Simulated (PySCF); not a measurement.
Isomers or forms in the set C2B10H12. Gas-phase values, no solvent. Each species was relaxed from one start; no search for lower structures was made at this level.

The HOMO–LUMO gap from two functionals at the same geometries (B3LYP-D3(BJ)/def2-SVP), both in PySCF: PBE-D3(BJ)/def2-SVP and PBE0-D3(BJ)/def2-SVP. 

| species | PBE-D3(BJ)/def2-SVP (eV) | PBE0-D3(BJ)/def2-SVP (eV) |
|---|---|---|
| ortho-carborane | 6.55 | 8.65 |
| meta-carborane | 6.74 | 8.89 |
| para-carborane | 6.86 | 8.99 |

Over these rows, drawn at random from the members with no instability flagged (it was tested for open shells, ions and some series alone), PBE minus PBE0-D3(BJ): mean -2.14 eV, from -2.16 eV to -2.11 eV.
